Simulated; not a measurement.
Species: CH₂N (charge 0, doublet). 
Coordinates optimised at B3LYP-D3(BJ)/def2-TZVP:
```
C
N 1 1.2376
H 1 1.0983 2 121.59
H 1 1.0983 3 116.83 2 -180.00
```
Charge 0, spin multiplicity 2.

Parts of the frozen-core correlation energy in cc-pVDZ (hartree). Frozen orbitals: 2; correlated occupied orbitals by spin: 6 and 5; virtual: 30 and 31.

The UHF reference is spin-contaminated (<S^2> 0.18 over the pure value in the largest basis). 

| term | value |
|---|---|
| reference (HF) | -93.44034 |
| MP2 opposite-spin | ___ |
| MP2 same-spin | -0.06044 |
| CCSD correlation | -0.28329 |
| (T) | ___ |
| CCSDT minus CCSD(T) | ___ |
| CCSDT(Q) minus CCSD(T) | -0.00192 |
| T1 diagnostic | 0.043 |
| largest doubles amplitude | 0.134 |
| <S^2> of the reference | 0.935 |

Question: Fill in the missing entries.

Answer: 
- MP2 opposite-spin, value: -0.18618
- (T), value: -0.00910
- CCSDT minus CCSD(T), value: -0.00118
